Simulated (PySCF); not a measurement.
Job file and geometry (Å, from GFN2-xTB) of an NMR shielding run on `[CH3][GeH]([CH3])[C@@H]1CO[SiH2]1`, C$_{4}$H$_{12}$GeOSi, GIAO PBE0/pcSseg-1 NMR shielding, non-relativistic, gas phase in PySCF 2.14.0, density-fitted response routines; density fitting, a coarse starting grid and PySCF grid level 2 are the driver's defaults:

```
$ OMP_NUM_THREADS=1 python probes_run.py task.json out

{"job": {"kind": "nmr", "xc": "PBE0", "basis": "pcSseg-1"}, "charge": 0, "multiplicity": 1}
C      1.079156     1.458549    -1.119231
Ge     0.956744    -0.401073    -0.464287
C      2.209069    -0.676435     1.042894
C     -0.880006    -0.851113     0.109812
C     -1.994463    -0.492836    -0.875221
O     -2.733731     0.451238    -0.098167
Si    -1.792810     0.366717     1.257934
H      0.900193     2.157059    -0.306265
H      0.350103     1.656375    -1.899531
H      2.067412     1.656926    -1.525409
H      1.348057    -1.334607    -1.605920
H      2.195638    -1.707062     1.385408
H      3.227522    -0.430664     0.756247
H      1.928150    -0.039356     1.878011
H     -0.929887    -1.889815     0.428573
H     -2.642404    -1.330280    -1.140691
H     -1.654367    -0.005531    -1.792963
H     -1.160345     1.646042     1.561336
H     -2.483834    -0.224883     2.400009
```

**Question.** Write the output of this run.

**Answer.** 
```
coarse grid: 69392 points
cycle   1  E = -2600.2899417275  dE = -3.790e-02  |g| = 1.162e+00  |ddm| = 3.929e+00
cycle   2  E = -2600.0806572159  dE =  2.093e-01  |g| = 1.529e+00  |ddm| = 2.346e+00
cycle   3  E = -2600.4527144441  dE = -3.721e-01  |g| = 2.458e-01  |ddm| = 1.818e+00
cycle   4  E = -2600.4624570118  dE = -9.743e-03  |g| = 7.436e-02  |ddm| = 2.417e-01
cycle   5  E = -2600.4632669715  dE = -8.100e-04  |g| = 1.211e-02  |ddm| = 5.907e-02
cycle   6  E = -2600.4632968948  dE = -2.992e-05  |g| = 4.617e-03  |ddm| = 1.584e-02
cycle   7  E = -2600.4633021183  dE = -5.223e-06  |g| = 1.062e-03  |ddm| = 5.216e-03
final grid: 145472 points
cycle   8  E = -2600.4633009184  dE =  1.053e-07  |g| = 1.391e-03  |ddm| = 3.535e-03
cycle   9  E = -2600.4633004491  dE =  4.692e-07  |g| = 1.954e-03  |ddm| = 3.283e-03
cycle  10  E = -2600.4633014318  dE = -9.826e-07  |g| = 1.198e-04  |ddm| = 1.885e-03
cycle  11  E = -2600.4633014352  dE = -3.444e-09  |g| = 3.001e-05  |ddm| = 1.364e-04
cycle  12  E = -2600.4633014354  dE = -1.437e-10  |g| = 4.754e-06  |ddm| = 2.359e-05
converged SCF energy = -2600.4633014354

GIAO shielding tensors (ppm)
atom      isotropic    diamagn.    paramagn.     s11        s22        s33       span
  0 C      193.809     251.759     -57.950    190.842    192.615    197.970      7.128
  1 Ge    1397.036    2755.772   -1358.736   1314.743   1430.591   1445.773    131.030
  2 C      189.874     250.865     -60.991    184.528    189.656    195.437     10.908
  3 C      166.871     254.743     -87.872    128.543    168.645    203.425     74.882
  4 C      111.594     248.980    -137.386     78.482     94.614    161.685     83.203
  5 O      289.263     395.944    -106.682    245.613    255.507    366.668    121.055
  6 Si     331.803     879.849    -548.046    281.756    303.871    409.781    128.025
  7 H       31.285      31.938      -0.653     26.113     28.796     38.946     12.833
  8 H       31.034      31.229      -0.195     25.357     28.471     39.276     13.919
  9 H       31.396      29.652       1.744     25.935     28.176     40.076     14.141
 10 H       27.267      30.282      -3.015     21.080     21.794     38.927     17.847
 11 H       31.619      30.277       1.342     26.127     28.562     40.169     14.042
 12 H       31.505      29.328       2.178     25.987     28.394     40.136     14.149
 13 H       31.774      31.667       0.107     26.838     29.694     38.791     11.954
 14 H       29.444      33.211      -3.767     24.384     29.646     34.301      9.917
 15 H       26.585      29.847      -3.262     22.536     25.987     31.231      8.695
 16 H       26.884      31.952      -5.069     22.689     27.869     30.094      7.405
 17 H       25.914      30.724      -4.810     22.888     25.216     29.639      6.751
 18 H       25.690      29.612      -3.922     22.424     23.794     30.852      8.428
```

Relativistic effects, spin–orbit coupling among them, are left out; they matter for Ge and for the light atoms bonded to it.

Size and cost of the density-fitted run: 210 basis functions, 81 s wall time on 1 thread of an Arm Neoverse N1, shared host; peak memory 1 GiB.
